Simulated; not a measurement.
Reactions of CH4FIOSi, SMILES `O[SiH](I)CF`.

Calculated with an electronic-structure code (gas phase, PBE0-D4/def2-TZVP geometries, no zero-point term in ΔE). CCSD(T)/CBS adds triple-zeta CCSD(T) − MP2 to the extrapolated MP2 energy (def2 sets, frozen cores). This one scheme is used for every species, atoms too. DFT in def2-TZVPP. B3LYP here is the variant with VWN-RPA as its local correlation; programs differ in this. No spin–orbit coupling; open shells (•) take unrestricted orbitals. Spin–orbit coupling would lower the free atoms: a little for C, F, O, Si; strongly for I. def2 core potentials past Kr. For I outer-core shells are correlated without core-valence functions, so the limit isn't a true one: a few kJ/mol of doubt a bond, and 10 to 20 or more in all where bonds break to atoms. Each species was taken in one conformer, which may not be the lowest.

| reaction | B3LYP-D4 (kJ/mol) | MP2/CBS(def2) (kJ/mol) |
| --- | --- | --- |
| `O[SiH](I)CF` → `[CH]F` + `O[SiH2]I` | 387 | 415 |
| `O[SiH](I)CF` + `CBO` → `CB[SiH](O)I` + `OCF` | 184 | 194 |
| `O[SiH](I)CF` + `C=O` → `O=C[SiH](O)CF` + HI | 102 | 122 |
| `O[SiH](I)CF` + `[CH3][Al]([OH])[SiH2]F` → `O[SiH](I)[SiH2]F` + `[CH3][Al]([OH])[CH2]F` | 10 | 12 |
| `O[SiH](I)CF` + `[CH3][AlH][OH]` → `C[SiH](O)I` + `[OH][AlH][CH2]F` | 0 | 1 |
| `O[SiH](I)CF` → C• + F• + 4 H• + I• + O• + Si• | 3142 | 3265 |
| `O[SiH](I)CF` → `[CH2]` (triplet) + `O[SiH](F)I` | 219 | 219 |
| `O[SiH](I)CF` + `C=C` → `C=C[SiH](O)I` + `CF` | -24 | -29 |
| `O[SiH](I)CF` + H–F → `O[SiH](F)I` + `CF` | -166 | -162 |
| `O[SiH](I)CF` + CH₄ → `C[SiH](I)CF` + H₂O | 100 | 92 |

Problem. Give the CCSD(T)/CBS values in the same order. (An estimate is asked.)

Solution. The calculation gave: 386, 188, 109, 13, 1, 3180, 216, -25, -162, 92 kJ/mol.

Largest T1 diagnostic: 0.018, for `[CH]F`.

Wall times of runs on species here (2 to 11 atoms): PBE0-D4/def2-TZVPP single point (24 runs), 0.15 to 14 s each on 2 to 4 threads; CCSD(T)/def2-TZVPP single point (24 runs), 0.25 s to 4.7 min each on 2 to 4 threads, plus one NVIDIA H100 GPU for one of the runs. They ran on various AMD EPYC, Arm Neoverse and Intel Xeon processors (where recorded). Some hosts and some GPUs were shared with other jobs. The program was a development build.
